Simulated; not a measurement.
`[CH3][SnH]([AlH2])[SiH3]` + `F[SiH2][GeH3]` → `[CH3][SnH2][SiH3]` + `F[SiH]([AlH2])[GeH3]` at 400 K and 1 bar (redistribution).

Gas-phase electronic energies from the program, PBE0-D4/def2-TZVP geometries. CCSD(T)/CBS adds triple-zeta CCSD(T) − MP2 to the extrapolated MP2 energy (def2 sets, frozen cores). def2 core potentials past Kr. For Ge, Sn outer-core shells are correlated without core-valence functions, which leaves a few kJ/mol of doubt a bond. Scalar relativity is left out up to krypton.

| species | CCSD(T)/CBS energy (Eh) | H − E (kJ/mol) | S (J/(mol·K)) |
| --- | --- | --- | --- |
| `[CH3][SnH]([AlH2])[SiH3]` | -788.57268 | 258.2 | 481.0 |
| `F[SiH2][GeH3]` | -2468.03899 | 140.7 | 353.3 |
| `[CH3][SnH2][SiH3]` | -545.95552 | 229.2 | 397.7 |
| `F[SiH]([AlH2])[GeH3]` | -2710.63746 | 166.2 | 432.0 |

H − E and S are ideal-gas, rigid-rotor, harmonic terms from PBE0-D4/def2-TZVP, for one conformer and one mirror image of each species. 1 Eh = 2625.50 kJ/mol, R = 8.31446 J/(mol·K).

By hand: ΔE, ΔH, ΔS and ΔG.

ΔE = (-545.95552) + (-2710.63746) − (-788.57268) − (-2468.03899) = 0.01869 Eh = 49.1 kJ/mol. Δ(H − E) = 229.2 + 166.2 − 258.2 − 140.7 = -3.5, so ΔH = 45.6 kJ/mol. ΔS = 397.7 + 432.0 − 481.0 − 353.3 = -4.6 J/(mol·K). ΔG = 45.6 − 400 × (-4.6)/1000 = 47.4 kJ/mol.

By hand: the equilibrium constant, and the temperature at which ΔG would vanish if ΔH and ΔS stayed fixed.

log₁₀ K = −ΔG/(RT ln 10) = -6.2. ΔH and −TΔS have one sign here, so there is no such temperature. One of them is within its doubt of zero, so this could turn.

The number of gas molecules stays the same, so ΔS is small and ΔH decides. A doubt of 5 kJ/mol in ΔE shifts log₁₀ K by 0.7 here. Other conformers and mirror images would add mixing entropy, several J/(mol·K) or more a flexible species. Modes under 60 cm⁻¹, often nearly free rotors, make the harmonic entropy too high. These are equilibria of isolated gas molecules and say nothing of rates. Largest T1 diagnostic: 0.012 (customary marks: 0.02 for closed shells, 0.045 for open ones).

Wall times of runs on species here (8 to 13 atoms): PBE0-D4/def2-TZVP relaxation (4 runs), 15 to 50 s each; PBE0-D4/def2-TZVP vibrational analysis (4 runs), 70 s to 3.9 min each. They ran on 2 to 4 threads of Intel Xeon Platinum 8488C (where recorded). Some hosts were shared with other jobs. The program was a development build.
